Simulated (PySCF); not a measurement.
Compound: (H2Ga-mu-OMe)2, C2H10Ga2O2.
Z-matrix (Å and degrees, PBE0-D3(BJ)/def2-SVP geometry), rows numbered from 1:
```
Ga
H   1  1.5682
H   1  1.5668  2  127.81
O   1  1.9577  2  106.73  3   137.75
C   4  1.4079  1  122.98  2   -32.46
Ga  4  1.9565  1   99.31  2   107.25
H   6  1.5673  4  112.31  1   107.58
H   6  1.5680  4  107.02  1  -107.33
O   1  1.9514  2  112.09  3  -136.00
C   9  1.4072  1  125.34  2   112.31
H   5  1.1019  4  110.20  1   -53.84
H   5  1.1046  4  111.88  1    66.81
H   5  1.1017  4  110.18  1  -172.45
H  10  1.1030  9  110.74  1     7.33
H  10  1.1032  9  110.80  1   126.76
H  10  1.1028  9  110.66  1  -112.91
```

Method: delta-SCF UKS SCAN, pcX-2 on the ionised atom, pcseg-1 elsewhere, spin-free X2C (PySCF 2.14.0). Each 1s hole has a ground state of its own, since the core basis sits on the ionised atom alone.

```json
{"ionised atom": "C5", "basis functions": "191", "E(ground) (Eh)": "-4112.66847", "E(ionised) (Eh)": "-4101.92150"}
{"ionised atom": "O4", "basis functions": "191", "E(ground) (Eh)": "-4112.69384", "E(ionised) (Eh)": "-4092.92475"}
```

Problem. What are the 1s binding energies?

Solution. E(ionised) − E(ground), at 27.2114 eV a hartree:

| atom | environment | difference (Eh) | binding energy (eV) |
| --- | --- | --- | --- |
| C5 | carbon bonded to O and 3 H | 10.74697 | 292.44 |
| O4 | oxygen bonded to C and 2 Ga | 19.76909 | 537.94 |

Problem. How much do the ground-state energies differ, and what would follow from using one of them for all holes?

Solution. They run from -4112.6938 Eh (core basis on O4) to -4112.6685 Eh (on C5), 0.0253 Eh or 0.69 eV apart, for one and the same state in different bases and grids. Pairing the ion of C5 with the ground state of O4 would put its binding energy 0.69 eV too high.

Only 1s holes are shown. Topologically equivalent atoms share the value of their first member; where this conformer doesn't relate them by symmetry, their own values could differ. The structure is a single PBE0-D3(BJ)/def2-SVP conformer in the gas phase; no vibrational or solvent corrections.

Hardware: one thread, Intel Xeon at 2.50 GHz (x86_64), shared host with 64 logical CPUs at a one-minute load of 57. Cost: 75 s, 0.63 GiB resident at most.
